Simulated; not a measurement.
GeH2Me(NMe2) (C3H11GeN). The state is a singlet with charge 0. Geometry PBE0-D4/def2-SVP; atoms count from 1.

```xyz
16

C    -0.340    1.984    1.087
C     0.510   -1.695    0.495
C     0.771   -0.505   -1.589
Ge   -1.228    0.517    0.142
N    -0.069   -0.783   -0.455
H    -1.945    1.060   -1.111
H    -2.216   -0.194    1.090
H    -1.079    2.729    1.421
H     0.384    2.484    0.428
H     0.194    1.605    1.971
H     0.765   -2.655    0.007
H    -0.204   -1.922    1.302
H     1.444   -1.320    0.970
H     0.248    0.142   -2.311
H     1.731   -0.007   -1.328
H     1.031   -1.441   -2.120
```

Another isomer (singlet) lies 0.60 eV lower at PBE0-D4/def2-TZVP; other spin states weren't run for this one.

(1) Estimate the Mulliken populations from the PBE0/def2-TZVP orbitals of the program.

(2) And the Mayer bond orders between heavy atoms (over 0.3)?

Answers

(1) 
| atom | charge (e) |
| --- | --- |
| C1 | -0.50 |
| C2 | -0.30 |
| C3 | -0.30 |
| Ge4 | 0.21 |
| N5 | -0.24 |
| H6 | -0.01 |
| H7 | -0.01 |
| H8 | 0.14 |
| H9 | 0.14 |
| H10 | 0.14 |
| H11 | 0.12 |
| H12 | 0.13 |
| H13 | 0.10 |
| H14 | 0.13 |
| H15 | 0.10 |
| H16 | 0.12 |
Mulliken values depend strongly on the basis.

(2) C1–Ge4 0.92 (1.96 Å); C2–N5 1.00 (1.44 Å); C3–N5 1.00 (1.44 Å); Ge4–N5 1.03 (1.84 Å).
